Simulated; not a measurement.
Input file:

```yaml
crystal:
  periodic: [false, false, false]
  atoms:
    - { symbol: O, position_ang: [-0.080491, 1.186056, -1.460619] }
    - { symbol: C, position_ang: [-0.571644, 0.398237, -0.6908] }
    - { symbol: Si, position_ang: [0.264527, -0.131375, 0.957312] }
    - { symbol: F, position_ang: [1.871683, 0.202768, 0.904602] }
    - { symbol: H, position_ang: [-1.586496, -0.048374, -0.883939] }
    - { symbol: H, position_ang: [0.102422, -1.607312, 1.173444] }
magnetization:
  spin_polarized: true
  initial_magnetization: 1
basis:
  gaussian: { orbitals: cc-pVDZ }
hamiltonian:
  xc: cam_b3lyp
  dispersion: d4
neb:
  order_check: false
  images: 7
  f_tol: 0.05
  max_iterations: 60
  spring: 0.1
  final_atoms:
    - { symbol: O, position_ang: [0.11613056, -0.43958427, -1.09396826] }
    - { symbol: C, position_ang: [-0.6720462, 0.22889408, -0.25751793] }
    - { symbol: Si, position_ang: [-0.11243577, 0.57717716, 1.49060979] }
    - { symbol: F, position_ang: [1.35883257, -0.23188295, 1.17784609] }
    - { symbol: H, position_ang: [-1.62002684, 0.51199611, -0.73403912] }
    - { symbol: H, position_ang: [0.92954668, -0.64660013, -0.58293057] }
  initial_path:
    images:
      - { positions_ang: [[-0.080491, 1.186056, -1.460619], [-0.571644, 0.398237, -0.6908], [0.264527, -0.131375, 0.957312], [1.871683, 0.202768, 0.904602], [-1.586496, -0.048374, -0.883939], [0.102422, -1.607312, 1.173444]] }
      - { positions_ang: [[-0.06657702, 1.06196631, -1.46605829], [-0.56499073, 0.34654264, -0.63918363], [0.28823002, -0.12120957, 0.99197531], [1.88374776, 0.21481884, 0.98768227], [-1.59268438, -0.05954885, -0.78713139], [0.05227535, -1.44256937, 0.91271574]] }
      - { positions_ang: [[-0.05266303, 0.93787662, -1.47149759], [-0.55833746, 0.29484828, -0.58756725], [0.31193303, -0.11104413, 1.02663862], [1.89581253, 0.22686968, 1.07076254], [-1.59887277, -0.0707237, -0.69032379], [0.00212869, -1.27782674, 0.65198747]] }
      - { positions_ang: [[-0.03874905, 0.81378692, -1.47693688], [-0.55168418, 0.24315392, -0.53595088], [0.33563605, -0.1008787, 1.06130192], [1.90787729, 0.23892051, 1.15384282], [-1.60506115, -0.08189855, -0.59351618], [-0.04801796, -1.11308411, 0.39125921]] }
      - { positions_ang: [[-0.02483507, 0.68969723, -1.48237618], [-0.54503091, 0.19145956, -0.48433451], [0.35933907, -0.09071327, 1.09596523], [1.91994206, 0.25097135, 1.23692309], [-1.61124953, -0.09307341, -0.49670858], [-0.09816461, -0.94834148, 0.13053094]] }
      - { positions_ang: [[0.01040634, 0.40737686, -1.3852742], [-0.57678474, 0.20081819, -0.42763036], [0.24139536, 0.07625934, 1.19462637], [1.77966469, 0.13025777, 1.22215384], [-1.61344386, 0.05819397, -0.55604121], [0.15876321, -0.87290614, -0.04783444]] }
      - { positions_ang: [[0.04564775, 0.12505648, -1.28817222], [-0.60853856, 0.21017682, -0.37092622], [0.12345165, 0.24323195, 1.29328751], [1.63938732, 0.0095442, 1.20738459], [-1.61563819, 0.20946135, -0.61537385], [0.41569103, -0.7974708, -0.22619981]] }
      - { positions_ang: [[0.08088916, -0.15726389, -1.19107024], [-0.64029238, 0.21953545, -0.31422207], [0.00550794, 0.41020455, 1.39194865], [1.49910994, -0.11116938, 1.19261534], [-1.61783251, 0.36072873, -0.67470649], [0.67261886, -0.72203547, -0.40456519]] }
      - { positions_ang: [[0.11613056, -0.43958427, -1.09396826], [-0.6720462, 0.22889408, -0.25751793], [-0.11243577, 0.57717716, 1.49060979], [1.35883257, -0.23188295, 1.17784609], [-1.62002684, 0.51199611, -0.73403912], [0.92954668, -0.64660013, -0.58293057]] }
```

Run as:

```bash
$ dft run input.yaml --threads 2 --pin off --max-ram 3072MiB --backend cpu --events-out ev --progress --plain --runs-dir out
```

Hardware: 2 threads of Arm Neoverse V2, on a shared host.

Q: Roughly how long does this run take, and how much memory?

A: 4.2 min, with a peak of 0.19 GiB, for 19 band iterations.
